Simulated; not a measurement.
Isolated molecules relaxed with PBE0-D4/def2-TZVP; ΔE leaves out vibrations. CCSD(T)/CBS adds triple-zeta CCSD(T) − MP2 to the extrapolated MP2 energy (def2 sets, frozen cores). This one scheme is used for every species. DFT in def2-TZVPP. B3LYP here is the variant with VWN-RPA as its local correlation; programs differ in this. Each species was taken in one conformer, which may not be the lowest.

Consider the ligand exchange at the Si–Cl bond: `NC([SiH3])[SiH2]Cl` + NH₃ → `N[SiH2]C(N)[SiH3]` + HCl.

```json
{"level": "PBE-D4", "ΔE (kJ/mol)": "56.3", "difference from CCSD(T)/CBS": "2.8"}
{"level": "r2SCAN-D4", "ΔE (kJ/mol)": "55.4", "difference from CCSD(T)/CBS": "1.9"}
{"level": "PBE0-D4", "ΔE (kJ/mol)": "56.3", "difference from CCSD(T)/CBS": "2.8"}
{"level": "B3LYP-D4", "ΔE (kJ/mol)": "53.5", "difference from CCSD(T)/CBS": "0.0"}
{"level": "ωB97X-V", "ΔE (kJ/mol)": "53.7", "difference from CCSD(T)/CBS": "0.2"}
{"level": "ωB97M-V", "ΔE (kJ/mol)": "53.8", "difference from CCSD(T)/CBS": "0.3"}
{"level": "B2PLYP", "ΔE (kJ/mol)": "52.1", "difference from CCSD(T)/CBS": "-1.4"}
{"level": "PBE", "ΔE (kJ/mol)": "55.1", "difference from CCSD(T)/CBS": "1.6"}
{"level": "r2SCAN", "ΔE (kJ/mol)": "55.3", "difference from CCSD(T)/CBS": "1.8"}
{"level": "PBE0", "ΔE (kJ/mol)": "55.2", "difference from CCSD(T)/CBS": "1.7"}
{"level": "B3LYP", "ΔE (kJ/mol)": "51.2", "difference from CCSD(T)/CBS": "-2.3"}
{"level": "HF/def2-TZVPP", "ΔE (kJ/mol)": "52.2", "difference from CCSD(T)/CBS": "-1.3"}
{"level": "MP2/def2-TZVPP", "ΔE (kJ/mol)": "54.0", "difference from CCSD(T)/CBS": "0.5"}
{"level": "SCS-MP2/def2-TZVPP", "ΔE (kJ/mol)": "51.8", "difference from CCSD(T)/CBS": "-1.7"}
{"level": "CCSD/def2-TZVPP", "ΔE (kJ/mol)": "49.4", "difference from CCSD(T)/CBS": "-4.1"}
{"level": "CCSD(T)/def2-TZVPP", "ΔE (kJ/mol)": "50.1", "difference from CCSD(T)/CBS": "-3.4"}
{"level": "HF/def2-QZVPP", "ΔE (kJ/mol)": "51.6", "difference from CCSD(T)/CBS": "-1.9"}
{"level": "MP2/def2-QZVPP", "ΔE (kJ/mol)": "55.7", "difference from CCSD(T)/CBS": "2.2"}
{"level": "SCS-MP2/def2-QZVPP", "ΔE (kJ/mol)": "53.5", "difference from CCSD(T)/CBS": "0.0"}
{"level": "HF/CBS(def2)", "ΔE (kJ/mol)": "51.5", "difference from CCSD(T)/CBS": "-2.0"}
{"level": "MP2/CBS(def2)", "ΔE (kJ/mol)": "57.3", "difference from CCSD(T)/CBS": "3.8"}
{"level": "CCSD/CBS(def2)", "ΔE (kJ/mol)": "52.8", "difference from CCSD(T)/CBS": "-0.7"}
{"level": "CCSD(T)/CBS", "ΔE (kJ/mol)": "53.5", "difference from CCSD(T)/CBS": "0"}
```

Largest T1 diagnostic among the species: 0.011.

CCSD(T)/CBS has its own doubt, a few kJ/mol and more with outer-core shells, so smaller differences from it don't rank the levels.

Wall times of runs on species here (2 to 15 atoms): B97M-V/def2-TZVPP single point (2 runs), 0.7 to 1.2 s each on 2 threads; PBE0-D4/def2-TZVPP single point (4 runs), 0.2 to 8.5 s each on 2 to 4 threads, plus one NVIDIA H100 GPU for one of the runs; r2SCAN-D4/def2-TZVPP single point (4 runs), 0.6 to 8.5 s each on 2 to 4 threads, plus one NVIDIA H100 GPU for one of the runs; wB97X-V/def2-TZVPP single point (4 runs), 0.6 to 13 s each on 2 to 4 threads, plus one NVIDIA H100 GPU for one of the runs; CCSD(T)/def2-TZVPP single point (4 runs), 0.25 s to 15 min each on 2 to 4 threads, plus one NVIDIA H100 GPU for one of the runs; MP2/def2-QZVPP single point (2 runs), 15 to 38 s each on 2 to 4 threads, plus one NVIDIA H100 GPU for one of the runs. They ran on AMD EPYC 7R13 or Arm Neoverse V1 (where recorded). Some hosts and some GPUs were shared, and the program was a development build.
